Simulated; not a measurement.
Values are calculated unless marked as measured or tabulated.
Valence configurations of Db (all share [Rn]). Code: a radial shooting solver on a logarithmic mesh with Libxc functionals. Model: Dirac Kohn-Sham, BLYP, spin-unpolarised, spherical densities, finite nucleus; open shells fill j = l - 1/2 first; Fermi nuclear charge, rms radius 5.96 fm (estimated from 0.836 A^(1/3) + 0.57 fm). Energies are relative to 5f14 6d3 7s2; eigenvalues in eV.

valence           E (eV)  e(5f5/2)  e(5f7/2)  e(6d3/2)  e(7p1/2)  e(7p3/2)
5f14 6d3 7s2       0.000   -23.795   -20.467    -3.092         -         -
5f14 6d2 7s2 7p1   1.642   -26.366   -23.033    -4.788    -2.662         -
5f14 6d3.5 7s1.5   1.482   -23.222   -19.895    -2.798         -         -
5f13 6d3 7s2 7p1  21.893   -31.549   -28.097    -5.829    -2.775         -
5f11 6d3 7s2 7p3  89.436   -49.343   -45.640   -13.023    -5.159    -2.686
5f14 6d3 7p2       8.553   -26.052   -22.722    -4.888    -2.937         -
5f14 6d3 7s1 7p1   4.180   -24.967   -21.638    -4.034    -2.460         -
5f14 6d1 7s2 7p2   4.289   -29.135   -25.795    -6.575    -3.394         -
5f11 6d4 7s2 7p2  80.190   -45.127   -41.432    -9.947    -3.742         -
5f14 6d2 7s1 7p2   6.221   -27.501   -24.167    -5.674    -3.146         -

NIST lists [Rn] 5f14 6d3 7s2 as the ground configuration; this level of theory agrees among the configurations tried. The energies are those of spherical spin-averaged densities, not of single terms.

Timing: 10 timed runs behind this needed 0.22 to 0.24 s of wall time each (median 0.23 s), on one thread (processor not recorded).
